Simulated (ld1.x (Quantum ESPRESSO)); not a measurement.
PBE ultrasoft dataset for plutonium (Pu), scalar-relativistic all-electron reference.

ld1.x (Quantum ESPRESSO) 7.5 input, shortened:

```
&input
   title='Pu', zed=94., rel=1, dft='PBE', iswitch=3,
   config='[Rn] 5f6 6d0 7s1.75 7p0.25'
 /
 &inputp
   pseudotype=3, tm=.true., lloc=-1, rcloc=1.35,
   nlcc=.true., new_core_ps=.true.,
   which_augfun='PSQ', rmatch_augfun_nc=.true.
 /
8
6S  1  0   2.00   0.00  1.90  2.25  0.0
7S  2  0   1.75   0.00  1.90  2.25  0.0
6P  2  1   6.00   0.00  3.10  3.50  0.0
7P  3  1   0.25   0.00  3.10  3.50  0.0
6D  3  2   0.00   0.00  2.35  3.00  0.0
6D  3  2   0.00   1.30  2.35  3.00  0.0
5F  4  3   6.00   0.00  1.15  1.35  0.0
5F  4  3   0.00   0.40  1.15  1.35  0.0
 &test
   configts(1)='5f6 6s2 6p6 6d0 7s1.75 7p0.25'
 /
```

All-electron outer shells of the reference configuration (PBE, scalar-relativistic, ld1.x):

| shell | level (eV) | outermost node (bohr) | outermost maximum (bohr) |
| --- | --- | --- | --- |
| 5p | -223.39 | 0.39 | 0.67 |
| 5d | -106.36 | 0.41 | 0.76 |
| 6s | -49.42 | 0.75 | 1.29 |
| 6p | -22.79 | 0.85 | 1.56 |
| 7s | -4.11 | 1.69 | 3.47 |
| 5f | -2.37 | 0.42 | 0.99 |
| 6d | -1.62 | 1.03 | 2.45 |
| 7p | -1.16 | 2.18 | 5.11 |

(1) Is the overlap operator S = 1 + Σ q|β⟩⟨β| positive definite (Bessel basis up to 400 Ry)?

## Answers

(1) No: its lowest eigenvalue is -0.997, in the p channel, so the generalised eigenproblem breaks down once the basis is large enough.

Its largest configuration-test error is -368 meV (5f6 6s1 6p6 6d0 7s2 7p0). 1 of 7 tests not solved or not reliable. Not counted: 5f5 6s2 6p6 6d1 7s2 7p0 (solver errors, printed error -3.3 eV).

The ghost test of this file was not conclusive. Its overlap operator is not positive definite in a basis up to 400 Ry (lowest eigenvalue s -0.12, p -1.00), so the file is unfit for use: the generalised eigenproblem breaks down once the basis is large enough, and its test numbers describe a broken file.

The run behind this took 4.8 s of wall time on one thread (processor not recorded).
